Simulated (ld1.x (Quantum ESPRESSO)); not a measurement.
## An odd input for ld1.x (Quantum ESPRESSO) 7.5 (Po)

Command:

```bash
ld1.x < Po.in > Po.out
```

Input:

```
&input
   title='Po', zed=84., rel=2, dft='PBE', iswitch=3,
   config='[Xe] 4f14 5d10 6s2 6p4 6d-2', rel_dist='average',
   nld=5, rlderiv=2.95, eminld=-3.0, emaxld=5.0, deld=0.02
 /
 &inputp
   pseudotype=3, tm=.true., lloc=3, rcloc=1.80,
   nlcc=.true., rcore=1.20,
   file_pseudopw='Po.UPF', file_wfcaegen='ae.wfc', file_wfcncgen='nc.wfc', file_beta='beta', file_chi='chi', file_wfcusgen='us.wfc'
 /
5
6S  1  0   2.00   0.00  1.65  1.80  0.0
6S  1  0   0.00  -0.65  1.65  1.80  0.0
6P  2  1   4.00   0.00  2.15  2.60  0.0
6P  2  1   0.00   1.70  2.15  2.60  0.0
6D  3  2  -2.00  -0.05  2.55  2.70  0.0
 &test
   configts(1)='6s2 6p4'
 /
```

Output:

```
Program LD1 v.7.5

     !!!!!!!!!!!!!!!!!!! WARNING !!!!!!!!!!!!!!!!!!!!!!!
     Message from routine ld1_readin:
     US requires at least two energies per channel 6D
     !!!!!!!!!!!!!!!!!!!!!!!!!!!!!!!!!!!!!!!!!!!!!!!!!!!

     !!!!!!!!!!!!!!!!!!! WARNING !!!!!!!!!!!!!!!!!!!!!!!
     Message from routine ld1_readin:
     US requires at least two energies per channel 6D
     !!!!!!!!!!!!!!!!!!!!!!!!!!!!!!!!!!!!!!!!!!!!!!!!!!!

 %%%%%%%%%%%%%%%%%%%%%%%%%%%%%%%%%%%%%%%%%%%%%%%%%%%%%%%%%%%%%%%%%%%%%%%%%%%%%%
     Error in routine ld1_setup (7):
     mismatch between lloc and l of spin-orbit split wfc chosen for local potential
 %%%%%%%%%%%%%%%%%%%%%%%%%%%%%%%%%%%%%%%%%%%%%%%%%%%%%%%%%%%%%%%%%%%%%%%%%%%%%%

     stopping ...
```

Problem. This input was made by a single change from one that runs to its end. What was changed?

Solution. The change: lloc set to 3 without reordering the list of waves. The program refuses the input: "ld1_setup: mismatch between lloc and l of spin-orbit split wfc chosen for local potential". Messages: US requires at least two energies per channel 6D.
